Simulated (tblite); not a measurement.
C4H9NSi.
Cartesian coordinates in Å at the GFN2-xTB level; atoms count from 1:
```xyz
15
C4H9NSi angstrom
C      3.220   -0.723   -0.350
C      2.247   -0.019   -0.374
Si     0.770    1.097   -0.424
N     -0.572    0.094   -0.030
C     -0.709   -1.239   -0.559
C     -1.838    0.660    0.355
H      4.069   -1.344   -0.324
H      0.833    2.115    0.628
H      0.747    1.729   -1.760
H     -1.308   -1.255   -1.479
H      0.274   -1.650   -0.775
H     -1.206   -1.879    0.177
H     -2.331    0.008    1.083
H     -2.513    0.777   -0.504
H     -1.686    1.636    0.808
```

Computed values, GFN2-xTB/tblite, gas phase, harmonic and unscaled. This tight-binding method is rough: wavenumbers can miss measured ones by several per cent, in bad cases by 10 to 20. Modes of hydrogen on silicon can be 10 to 20 % off. One conformer, not necessarily the lowest.

Harmonic wavenumbers (cm⁻¹): 50.6, 100.4, 159.6, 200.8, 214.4, 257.6, 268.3, 309.5, 389.9, 508.8, 572.4, 650.8, 680.2, 680.6, 687.4, 769.6, 799.3, 1042.7, 1060.1, 1091.1, 1128.2, 1210.0, 1308.0, 1419.3, 1430.0, 1481.6, 1490.0, 1503.0, 1513.4, 2115.5, 2216.7, 2223.3, 2881.5, 2883.1, 2942.5, 2946.7, 3033.7, 3035.7, 3349.9.

A = 5512, B = 1772, C = 1433 MHz; mass 99.050 u (most abundant isotopes); point group C1, symmetry number 1.

What is the zero-point energy?

Half the sum of the wavenumbers: 25303 cm⁻¹ = 72.34 kcal/mol.

Give the ideal-gas entropy at 350 K and 1 bar in the rigid-rotor, harmonic-oscillator model (classical rotation).

Translation 40.51, rotation 28.01, vibration 28.28: S = 96.8 cal/(mol K).

And Cp and H(350 K) − H(0)?

Cp = 36.92 cal/(mol K), of which vibrations give 28.97 (their classical limit is 39 R = 77.5); H(350 K) − H(0) = 8.07 kcal/mol without the zero-point energy, 5.29 from vibrations.

Which modes carry the vibrational entropy at 350 K?

50.6 cm⁻¹: 5.11; 100.4 cm⁻¹: 3.76; 159.6 cm⁻¹: 2.86; 200.8 cm⁻¹: 2.42; 214.4 cm⁻¹: 2.30; 257.6 cm⁻¹: 1.96 cal/(mol K); the other 33 give 9.86 together.

How do the functions run with temperature in this model?

| T (K) | S (cal/(mol K)) | Cp (cal/(mol K)) | H − H(0) (kcal/mol) | G − H(0) (kcal/mol) | ln q(vib) |
| --- | --- | --- | --- | --- | --- |
| 100 | 64.8 | 17.0 | 1.18 | -5.30 | 1.20 |
| 200 | 79.5 | 25.8 | 3.34 | -12.55 | 3.33 |
| 300 | 91.4 | 33.4 | 6.31 | -21.10 | 5.54 |
| 500 | 111.6 | 46.0 | 14.31 | -41.46 | 9.82 |
| 800 | 136.2 | 58.7 | 30.17 | -78.76 | 15.75 |
| 1000 | 149.9 | 64.6 | 42.53 | -107.39 | 19.36 |

q(vib) and H(0) count from the zero-point level.

Blend soft modes into free rotors: weight 1/[1 + (100 cm⁻¹/ν̃)⁴] for the oscillator and the rest for a rotor with moment μB/(μ + B), μ = h/(8π²ν), B = 10⁻⁴⁴ kg m². What vibrational entropy results?

26.54 cal/(mol K) in place of 28.28, which changes −T·S at 350 K by +0.61 kcal/mol.

Hindered rotation and anharmonicity are outside this model. Other conformers, if any are populated, would add a mixing term that is left out. The structure is chiral; the term R ln 2 for an equal mix with its mirror image is left out.

Time and hardware: the GFN2-xTB harmonic vibrations run behind this (15 atoms in its input) took 1.1 s of wall time on one thread of Intel Xeon at 2.5 GHz, with a peak memory of 0.18 GiB. The host was shared with other jobs.
